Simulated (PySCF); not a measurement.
A side-by-side comparison of computed properties.

First species: C2H12N2OSi3.
SMILES: `CN([SiH3])C(=O)[Si@H](N)[SiH3]`

Second species: C5H2ClFO3S2.
InChI=1S/C5H2ClFO3S2/c6-12(9,10)5-4(7)1-3(2-8)11-5/h1-2H

Levels: PBE0/pcSseg-1 for dipole moment, HOMO energy, LUMO energy and HOMO–LUMO gap; GFN2-xTB for rotational constant A and rotational constant C. Geometries: GFN2-xTB. Each species is one conformer at its optimised geometry, gas phase, non-relativistic unless stated; the electronic structure was computed with PySCF and density fitting.

Dipoles, sizes and rotational constants follow the conformer. The torsions of the flexible species, by atom-mapped SMILES:
- `[CH3:1][N:2]([SiH3:3])[C:4](=[O:5])[Si@H:6]([NH2:7])[SiH3:8]`: C1–N2–C4–O5 179°, N2–C4–Si6–N7 52°, H–N7–Si6–C4 49°, H–N7–Si6–C4 -174°
- `[O:1]=[CH:2][c:3]1[cH:4][c:5]([F:6])[c:7]([S:8](=[O:9])(=[O:10])[Cl:11])[s:12]1`: O1–C2–C3–C4 180°, C5–C7–S8–O9 172°

(1) Which of the two has the higher dipole moment, and by how much?

(2) Which has the higher LUMO energy?

(3) Which has the higher rotational constant C?

(4) Which has the higher HOMO–LUMO gap?

(5) Which of the two has the higher HOMO energy, and by how much?

(6) Which of the two has the higher rotational constant A, and by how much?

## Answers

(1) The second: 4.39 D against 3.70 D, a difference of 0.69 D.

(2) The first: -1.03 eV against -3.34 eV, a difference of 2.31 eV.

(3) The first: 0.650 GHz against 0.368 GHz, a difference of 0.282 GHz.

(4) The first: 6.28 eV against 5.02 eV, a difference of 1.26 eV.

(5) The first: -7.31 eV against -8.36 eV, a difference of 1.05 eV.

(6) The first: 1.924 GHz against 1.229 GHz, a difference of 0.695 GHz.

On the first: The dipole matches unit charges of opposite sign 0.77 Å apart (1 e·Å = 4.8032 D). GFN2-xTB frequencies show an imaginary mode (31i cm⁻¹), so this geometry is no minimum at that level.

On the second: The dipole matches unit charges of opposite sign 0.91 Å apart (1 e·Å = 4.8032 D).

Of two timed runs behind this (PBE0/pcSseg-1 NMR shielding; inputs of 14 to 20 atoms), the shorter took 70 s of wall time and the longer 2.6 min, on one thread of Intel Xeon at 2.5 GHz (where recorded). Some hosts were shared with other jobs, which can slow a run.
